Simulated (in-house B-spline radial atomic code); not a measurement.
RPA and G0W0 for Db⁵⁺, [Rn] 5f14, as one setting changes: the highest l of the empty states. Start: PBE. A dash marks a level of low quasi-particle weight. Computed with an all-electron radial atomic-structure program (B-spline basis): all electrons, scalar-relativistic (spin-free one-electron X2C), finite nucleus, each spin shell either full or empty, empty states to the listed l with an (l + 1/2)⁻⁴ tail; G0W0 by contour deformation at full frequency.

Without the two-electron picture change, the correlation of inner shells comes somewhat too large for so heavy an element.

```json
{"highest l of the empty states": "5", "RPA summed (Eh)": "-8.2479", "RPA extrapolated (Eh)": "-9.9538", "G0W0 level (eV)": "5f -86.45"}
{"highest l of the empty states": "6", "RPA summed (Eh)": "?", "RPA extrapolated (Eh)": "?", "G0W0 level (eV)": "?"}
{"highest l of the empty states": "7", "RPA summed (Eh)": "-9.2347", "RPA extrapolated (Eh)": "-9.9417", "G0W0 level (eV)": "5f -86.72"}
{"highest l of the empty states": "8", "RPA summed (Eh)": "?", "RPA extrapolated (Eh)": "?", "G0W0 level (eV)": "?"}
{"highest l of the empty states": "9", "RPA summed (Eh)": "-9.5552", "RPA extrapolated (Eh)": "-9.8777", "G0W0 level (eV)": "5f -86.74"}
{"highest l of the empty states": "10", "RPA summed (Eh)": "-9.6293", "RPA extrapolated (Eh)": "-9.8541", "G0W0 level (eV)": "5f -86.73"}
{"highest l of the empty states": "11", "RPA summed (Eh)": "-9.6767", "RPA extrapolated (Eh)": "-9.8358", "G0W0 level (eV)": "5f -86.72"}
```

What belongs in the row for 6?

RPA summed (Eh): -8.8887; RPA extrapolated (Eh): -9.9893; G0W0 level (eV): 5f -86.76.

What belongs in the row for 8?

RPA summed (Eh): -9.4358; RPA extrapolated (Eh): -9.9128; G0W0 level (eV): 5f -86.76.

Cost: 7 timed runs behind this needed 6 to 11 s of wall time each (median 8.5 s), on one thread (processor not recorded).
